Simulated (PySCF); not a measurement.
Constitutional and geometric isomers with formula CH3B3. Gas-phase values, no solvent. One relaxed conformer stands for each flexible species; it need not be the lowest. Strings in code marks are SMILES.

Quantity: electronic energy of isomers of CH3B3 relative to `B1B2BC12`, in kJ/mol.

Level 1: PBE0-D3(BJ)/def2-TZVP (PySCF)
Level 2: ωB97X-D3(BJ)/def2-TZVP // PBE0-D3(BJ)/def2-TZVP (PySCF)
Level 3: B3LYP/3-21G // PBE0-D3(BJ)/def2-TZVP (PySCF)
Level 4: PBE/6-31G* // PBE0-D3(BJ)/def2-TZVP (PySCF)

| species | level 2 | level 3 | level 4 |
|---|---|---|---|
| `CB1B=B1` | 297.8 | 245.9 | 244.0 |
| `B=C=BB` | 87.2 | -2.96 | 79.8 |
| `BC1=BB1` | 131.4 | 106.8 | 122.6 |
| `B1B2CB12` | 196.5 | 176.8 | 161.7 |
| `BB1B=C1` | 180.0 | 157.2 | 176.8 |
| `B=BB=C` | 262.7 | 163.9 | 240.0 |

Problem. What does level 1 give for each?

Solution. 
- `CB1B=B1`: 273.7
- `B=C=BB`: 93.6
- `BC1=BB1`: 137.2
- `B1B2CB12`: 175.9
- `BB1B=C1`: 186.2
- `B=BB=C`: 255.1
